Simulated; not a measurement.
Species: Mn+. Configuration: [Ar] 3d5 4p1 (not the ground configuration).

All-electron calculation, scalar-relativistic Kohn-Sham, BLYP, spin-unpolarised, spherical densities, finite nucleus; Fermi nuclear charge, rms radius 3.7057 fm. Program: a radial shooting solver on a logarithmic mesh with Libxc functionals.

Energy parts (hartree):
part                       energy
total                 -1158.11873
kinetic                1170.96623
electron-nucleus      -2756.09555
Hartree                 479.01909
exchange-correlation    -52.00851

Orbitals (lengths in bohr, moments of r in powers of bohr; r(max) is where P^2 peaks):
orbital  occ.  eigenvalue (hartree)   r(max)      <r>
1s          2             -236.7199  0.03987  0.06090
2s          2             -27.69010   0.2325   0.2795
2p          6             -23.51822   0.1882   0.2471
3s          2              -3.50102   0.7358   0.8519
3p          6              -2.35452   0.7514   0.9043
3d          5              -0.59462   0.7594    1.177
4p          1              -0.29109    2.889    3.459

The highest occupied level is 4p at -7.921 eV. The electron density at the nucleus is 1.326e+04 e/bohr^3 (large components only). The density falls to 0.001 e/bohr^3 at r = 4.24 bohr.

The run behind this took 0.09 s of wall time on one thread (processor not recorded).
